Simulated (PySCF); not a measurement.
Metal–ligand bonds in Cd(NH2)1–Y. Gas-phase values, no solvent. One relaxed conformer stands for each flexible species; it need not be the lowest. Multiplicities are imposed; where one is given, others were not computed. Strings in code marks are SMILES.

The numbers are results of PBE-D3(BJ)/def2-TZVP // PBE-D3(BJ)/def2-SVP in PySCF, not measurements. 

| species | HOMO (eV) | HOMO–LUMO gap (eV) |
|---|---|---|
| Y = Cl ([Cd(NH2)(Cl)]) | -6.21 | 3.86 |
| Y = F | -6.26 | 3.91 |
| Y = Br | -6.15 | 3.76 |
| Y = OH ([Cd(NH2)(OH)]) | -5.87 | 3.95 |
| Y = NH2 | -5.41 | 3.91 |
| Y = CH3 | -5.21 | 4.17 |
| Y = OCH3 ([Cd(NH2)(OCH3)]) | -5.51 | 3.56 |
| Y = N(CH3)2 ([Cd(NH2)(N(CH3)2)]) | -4.35 | 2.82 |
| Y = SH | -5.83 | 3.92 |
